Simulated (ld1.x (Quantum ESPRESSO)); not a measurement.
Results of a calculation; reference values are marked as such.
## Pseudopotentials across the periodic table

Generated with ld1.x 7.5 (TM, RRKJ, ultrasoft, PAW), atompaw 4.2 or ONCVPSP 4.0.1. The cutoff is in Ry: for ld1.x and atompaw files where the sum of valence levels is converged to 10 mRy in a Bessel basis, for ONCV files where the hardest occupied wave has 1 mHa per electron of residual kinetic energy. The error is the largest all-electron minus pseudo excitation energy over each file’s own four to seven test configurations (ionisations up to +4, promotions, holes and added fractions of an electron), all of which were solved. The labels leave out finer settings (local radius, basis sizes, second energies), which also bear on the numbers. Spin-polarised tests are not counted. The rows are a selection from randomly drawn settings: files with unsolved tests, undetermined cutoffs or missed reference levels are left out.

| element | potential | cutoff (Ry) | largest error (meV) | bound ghosts |
| --- | --- | --- | --- | --- |
| Te | TM semilocal, PBE, scalar-relativistic, rc 1.70/1.60/1.05 (spd), local s, core correction no, reference 4d10 5s2 5p4 | 120 | +33 | none |
| Ir | RRKJ, PBE, scalar-relativistic, rc 1.35/1.80/2.05 (spd), local smoothed, core correction yes, reference 5s2 5p6 5d7 6s0 6p0 | 55 | -257 | none |

Q: Fill in the row for Sb: TM, PBE, scalar-relativistic, rc 2.00/1.95/1.25 (spd), local smoothed, core correction yes, reference 4d10 5s2 5p3.

A: cutoff 100 Ry, largest error -204 meV, bound ghosts: none.

Q: Fill in the row for Zr: ultrasoft, PBE, fully relativistic, rc 1.90/2.15/2.70 (spd), local smoothed, core correction no, reference 4s2 4p6 4d2 5s1.5 5p0.5.

A: cutoff 21 Ry, largest error +21 meV, bound ghosts: none.

Q: Fill in the row for Lr: ultrasoft, PBE, scalar-relativistic, rc 3.20/3.35/3.00/1.55 (spdf), local smoothed, core correction no, reference 5f14 6d0 7s2 7p0.

A: cutoff 80 Ry, largest error -482 meV, bound ghosts: none.

Cost: 5 timed runs behind this needed 1.1 to 2.8 s of wall time each (median 2 s), on one thread (processor not recorded).
